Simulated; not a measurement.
Results of a calculation; reference values are marked as such.
The thallium ion Tl+, configuration [Hg] (the NIST ground configuration).

Code: a radial shooting solver on a logarithmic mesh with Libxc functionals. Model: Dirac Kohn-Sham, PBE, spin-unpolarised, spherical densities, point nucleus.

Energy parts (hartree):
part                       energy
total                 -20288.6656
kinetic                23520.4450
electron-nucleus      -51257.8926
Hartree                 7830.5446
exchange-correlation    -381.7626

Orbitals (lengths in bohr, moments of r in powers of bohr; <r^-3> diverges for s and p1/2; r(max) is where P^2 peaks):
| orbital | occ. | eigenvalue (hartree) | <r^-3> | r(max) |
|---|---|---|---|---|
| 1s1/2 | 2 | -3141.985 | - | 0.01002 |
| 2s1/2 | 2 | -559.1545 | - | 0.05834 |
| 2p1/2 | 2 | -536.6483 | - | 0.04279 |
| 2p3/2 | 4 | -460.7237 | 22400 | 0.05039 |
| 3s1/2 | 2 | -133.6516 | - | 0.1642 |
| 3p1/2 | 2 | -123.5251 | - | 0.1530 |
| 3p3/2 | 4 | -106.6453 | 5261 | 0.1684 |
| 3d3/2 | 4 | -89.98022 | 921.9 | 0.1309 |
| 3d5/2 | 6 | -86.37642 | 756.6 | 0.1351 |
| 4s1/2 | 2 | -30.03662 | - | 0.3694 |
| 4p1/2 | 2 | -25.67711 | - | 0.3672 |
| 4p3/2 | 4 | -21.57343 | 1284 | 0.3985 |
| 4d3/2 | 4 | -14.47137 | 203.4 | 0.3903 |
| 4d5/2 | 6 | -13.70596 | 163.0 | 0.3998 |
| 4f5/2 | 6 | -4.53927 | 35.23 | 0.3558 |
| 4f7/2 | 8 | -4.37028 | 33.40 | 0.3603 |
| 5s1/2 | 2 | -5.06890 | - | 0.8089 |
| 5p1/2 | 2 | -3.60775 | - | 0.8504 |
| 5p3/2 | 4 | -2.86515 | 228.1 | 0.9286 |
| 5d3/2 | 4 | -0.88536 | 22.27 | 1.096 |
| 5d5/2 | 6 | -0.80425 | 17.20 | 1.131 |
| 6s1/2 | 2 | -0.59942 | - | 2.048 |

The highest occupied level is 6s1/2 at -16.311 eV. The density falls to 0.001 e/bohr^3 at r = 3.96 bohr. For comparison, the ionisation energy in NIST's Atomic Spectra Database is 20.428 eV (measured). In exact Kohn-Sham theory the highest level is minus the ionisation energy, but local and semilocal functionals leave it too shallow, through self-interaction and a potential that decays too fast; potentials with the right tail come closer.

The run behind this needed 0.2 s (wall time) on one thread of Intel Xeon Platinum 8488C. The host was shared, so the time is rough.
